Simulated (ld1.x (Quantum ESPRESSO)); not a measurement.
PBE RRKJ dataset for W, fully relativistic all-electron reference.

The input file (ld1.x (Quantum ESPRESSO) 7.5):

```
&input
   title='W', zed=74., rel=2, dft='PBE', iswitch=3,
   config='[Xe] 4f14 5d4 6s1 6p0', rel_dist='average',
   nld=5, rlderiv=3.60, eminld=-3.0, emaxld=5.0, deld=0.02
 /
 &inputp
   pseudotype=2, tm=.false., rho0=0.01, lloc=0,
   nlcc=.false.,
   file_pseudopw='W.UPF', file_wfcaegen='ae.wfc', file_wfcncgen='nc.wfc', file_beta='beta', file_chi='chi'
 /
3
6P  2  1   0.00   0.00  3.30  3.30  0.0
5D  3  2   4.00   0.00  2.25  2.25  0.0
6S  1  0   1.00   0.00  2.65  2.65  0.0
 &test
   configts(1)='5d4 6s1 6p0'
 /
```

Command:

```bash
ld1.x < W.in > W.out
```

Resulting log (shortened: banner, matrices, multipoles, cross overlaps and the repeated all-electron block are left out):

```
[... start of the log left out ...]
     s(4D/4D) =  1.000000  <r> =   0.5048  <r2> =    0.2955  r(max) =   0.4475
     s(4D/4D) =  1.000000  <r> =   0.5162  <r2> =    0.3088  r(max) =   0.4588
     s(4F/4F) =  1.000000  <r> =   0.6030  <r2> =    0.4567  r(max) =   0.4257
     s(4F/4F) =  1.000000  <r> =   0.6127  <r2> =    0.4724  r(max) =   0.4310
     s(5D/5D) =  1.000000  <r> =   1.9247  <r2> =    4.4237  r(max) =   1.4673
     s(5D/5D) =  1.000000  <r> =   1.9978  <r2> =    4.7735  r(max) =   1.5045
     s(6S/6S) =  1.000000  <r> =   2.9628  <r2> =    9.9077  r(max) =   2.5752
     s(6P/6P) =  1.000000  <r> =   3.7089  <r2> =   15.6205  r(max) =   3.1454
     s(6P/6P) =  1.000000  <r> =   4.0198  <r2> =   18.3075  r(max) =   3.4330

     ------------------------ End of All-electron run ------------------------

     --------------------- Generating NC pseudopotential ---------------------

      Generating local pot.: lloc=0, matching radius rcloc =   2.6500

     Fully relativistic calculation: |psi|^2

     Wfc 6P LC norm =  0.99996466 SC norm =  0.00003513 missing  0.00000021

     Wfc 6P LC norm =  0.99996959 SC norm =  0.00002758 missing  0.00000283

     Wfc 5D LC norm =  0.99986552 SC norm =  0.00013445 missing  0.00000003

     Wfc 5D LC norm =  0.99987506 SC norm =  0.00012432 missing  0.00000062

      Wfc   6P  rcut= 3.307  Estimated cut-off energy=       15.95 Ry
     l=   1 Node at 0.51346927
      This function has    1 nodes for 0 < r <    3.307

 %%%%%%%%%%%%%%%%%%%%%%%%%%%%%%%%%%%%%%%%%%%%%%%%%%%%%%%%%%%%%%%%%%%%%%%%%%%%%%
     Error in routine compute_phi (1):
     phi has nodes before r_c
 %%%%%%%%%%%%%%%%%%%%%%%%%%%%%%%%%%%%%%%%%%%%%%%%%%%%%%%%%%%%%%%%%%%%%%%%%%%%%%

     stopping ...
```

The run stopped because the RRKJ expansion in Bessel functions gave a pseudo-wave with a node inside its radius.

The run took about 0.15 s on one core of a shared server CPU.
